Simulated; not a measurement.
`[AlH2][B]1CC1` + `F/C(Br)=C\[SiH3]` → `F/[C]([AlH2])=C\[SiH3]` + `BrB1CC1`  (redistribution)

Computed with an electronic-structure code on PBE0-D4/def2-TZVP structures; ΔE is electronic, products minus reactants. CCSD(T)/CBS adds triple-zeta CCSD(T) − MP2 to the extrapolated MP2 energy (def2 sets, frozen cores). Double bonds are as drawn, so ΔE can hold a change between cis and trans. For Br outer-core shells are correlated without core-valence functions, which leaves a few kJ/mol of doubt a bond. Scalar relativity is left out up to krypton.

| species | CCSD(T)/CBS(def2) energy (Eh) |
| --- | --- |
| `[AlH2][B]1CC1` | -346.44261 |
| `F/C(Br)=C\[SiH3]` | -3040.66045 |
| `F/[C]([AlH2])=C\[SiH3]` | -710.54827 |
| `BrB1CC1` | -2676.61017 |

Problem. Work out ΔE.

Solution. ΔE = (-710.54827) + (-2676.61017) − (-346.44261) − (-3040.66045) = -0.05538 Eh = -145.4 kJ/mol.

Largest T1 diagnostic among the species: 0.013.

In def2-TZVPP, CCSD(T) changes the Hartree–Fock value by +10.5 kJ/mol (the triples alone add +1.0 kJ/mol) and MP2 changes it by +5.7 kJ/mol. From PBE to PBE0 (25 % exact exchange), in def2-TZVPP and without D4, ΔE moves by −5.4 kJ/mol.

Wall-clock times of runs on species here (8 to 11 atoms): PBE0-D4/def2-TZVPP single point (4 runs), 2.3 to 3.6 s each; PBE0-D4/def2-TZVP vibrational analysis (3 runs), 2.3 to 2.6 min each. They ran on 2 to 4 threads of Arm Neoverse V1 or Intel Xeon Platinum 8488C (where recorded). Some hosts were shared, and the program was a development build.
